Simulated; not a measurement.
Values are calculated unless marked as measured or tabulated.
All-electron atom: He II in 1s1. Code: a radial shooting solver on a logarithmic mesh with Libxc functionals. Model: non-relativistic Kohn-Sham, r2SCAN, spin-polarised, spherical densities, point nucleus; open shells are filled with parallel spins first; meta-GGA in the generalised Kohn-Sham scheme.

Radial electron density D(r) = 4 pi r^2 rho(r):

```
   r/bohr * D(r) (the largest magnitude, 1.08, reaches the edge; | marks zero)
    0.046 |  *
  0.04943 |  *
  0.05355 |   *
  0.05755 |   *
  0.06234 |    *
    0.067 |     *
  0.07258 |      *
  0.07799 |      *
  0.08449 |       *
   0.0908 |        *
  0.09836 |          *
   0.1057 |           *
   0.1145 |             *
   0.1231 |              *
   0.1322 |                *
   0.1433 |                  *
    0.154 |                    *
   0.1668 |                       *
   0.1792 |                         *
   0.1942 |                            *
   0.2086 |                              *
    0.226 |                                 *
   0.2429 |                                    *
   0.2631 |                                       *
   0.2828 |                                         *
   0.3063 |                                            *
   0.3292 |                                               *
   0.3566 |                                                 *
   0.3832 |                                                   *
   0.4151 |                                                    *
   0.4461 |                                                     *
   0.4833 |                                                      *
   0.5194 |                                                      *
   0.5626 |                                                     *
   0.6046 |                                                    *
   0.6498 |                                                  *
   0.7039 |                                               *
   0.7564 |                                            *
   0.8195 |                                        *
   0.8806 |                                    *
    0.954 |                                *
    1.025 |                           *
    1.111 |                       *
    1.193 |                   *
    1.293 |               *
    1.389 |           *
    1.505 |        *
    1.617 |      *
    1.752 |    *
    1.883 |  *
     2.04 | *
    2.192 |*
    2.375 |*
    2.552 *
    2.765 *
    2.971 *
```

D(r) has 1 maximum, at r = 0.495 bohr.

Time and hardware: the calculation behind this took 0.03 s of wall time on one thread (processor not recorded).
